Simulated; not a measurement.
C3H7BSi can be A, `B[SiH](C)C#C`, or B, `C=CB1C[SiH2]1`.

Computed with an electronic-structure code on PBE0-D4/def2-TZVP structures; ΔE is electronic, products minus reactants. CBS: MP2 limit from def2 TZ/QZ plus the TZ coupled-cluster correction, frozen cores. DFT in def2-TZVPP. B3LYP here is the variant with VWN-RPA as its local correlation; programs differ in this. Each species was taken in one conformer, which may not be the lowest.

Q: Which is lower in electronic energy at CCSD(T)/CBS, and by how much? (Best estimate.)

A: The calculation gave: B, by 4.9 kJ/mol.

Q: Give E(B) − E(A) in kJ/mol with CCSD(T)/def2-TZVPP, HF/def2-TZVPP, B2PLYP, ωB97M-V, B3LYP, B3LYP-D4, CCSD/def2-TZVPP. (An estimate is asked.)

A: Computed: CCSD(T)/def2-TZVPP -5.0, HF/def2-TZVPP 36.1, B2PLYP -4.7, ωB97M-V -15.9, B3LYP -11.9, B3LYP-D4 -13.1, CCSD/def2-TZVPP 2.5. The order is the other way round with HF/def2-TZVPP, CCSD/def2-TZVPP.

Largest T1 diagnostic: 0.013.

In def2-TZVPP, CCSD(T) changes the Hartree–Fock value by −41.1 kJ/mol (the triples alone add −7.5 kJ/mol) and MP2 changes it by −38.4 kJ/mol. From PBE to PBE0 (25 % exact exchange), in def2-TZVPP and without D4, E(B) − E(A) moves by +7.3 kJ/mol.

Wall-clock times of runs on species here (12 atoms): PBE0-D4/def2-TZVPP single point (2 runs), 2.9 s each; CCSD(T)/def2-TZVPP single point (2 runs), 2.3 to 2.4 min each. They ran on 4 threads of Arm Neoverse V1 or Arm Neoverse V2. The hosts were shared, so the times are rough. The program was a development build.
